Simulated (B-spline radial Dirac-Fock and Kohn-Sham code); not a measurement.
# X-ray scattering factor of Sb⁺

System: Sb⁺, 1s2 2s2 2p6 3s2 3p6 3d10 4s2 4p6 4d10 5s1 5p3 (an excited configuration).

Input file task.json (cfg lists n, l and occupation; rrms is the nuclear radius in fm):

```json
{"items": [{
  "Z": 51,
  "q": 1,
  "cfg": [[1, 0, 2], [2, 0, 2], [2, 1, 6], [3, 0, 2], [3, 1, 6], [3, 2, 10], [4, 0, 2], [4, 1, 6], [4, 2, 10], [5, 0, 1], [5, 1, 3]],
  "A": 121,
  "rrms": 4.6802,
  "do": ["scatter"],
  "s": [0.0, 0.07, 0.09, 0.11, 0.13, 0.16, 0.2, 0.24, 0.3, 0.37, 0.46, 0.56, 0.69, 0.86, 1.05, 1.3, 1.6, 1.98, 2.43, 3.0, 3.7, 4.56, 5.62],
  "pz": [0, 0.1, 0.2, 0.3, 0.4, 0.5, 0.6, 0.8, 1.0, 1.2, 1.4, 1.6, 1.8, 2.0, 2.5, 3.0, 4.0, 5.0, 7.0, 10.0, 15.0, 20.0, 30.0, 40.0, 60.0, 100.0],
  "hv_scatter": [1000, 5000, 10000, 20000, 30000, 50000, 200000, 1000000]
}]}
```

Command: `python xray_run.py task.json out`

Method: configuration-average Dirac-Fock orbitals. Computed with a radial B-spline solver. f₀ is the Fourier transform of the spherical electron density, S the Waller-Hartree incoherent function, and s = sin θ/λ.

```csv
s (Å⁻¹),f₀,S
0,50.000,0.000
0.07,48.307,2.034
0.09,47.336,3.027
0.11,46.243,4.032
0.13,45.080,5.003
0.16,43.286,6.374
0.2,40.926,8.071
0.24,38.675,9.652
0.3,35.517,11.830
0.37,32.133,14.126
0.46,28.291,16.834
0.56,24.799,19.640
0.69,21.449,22.973
0.86,18.506,26.626
1.05,16.112,29.715
1.3,13.358,32.696
1.6,10.430,35.456
1.98,7.747,38.200
2.43,6.011,40.654
3,4.946,42.902
3.7,4.043,44.828
4.56,3.043,46.382
5.62,2.134,47.513
```

f₀ starts at the number of electrons, 50, and has fallen to half at s ≈ 0.55 Å⁻¹. The sum of ⟨r²⟩ over the electrons is 50.86 bohr².
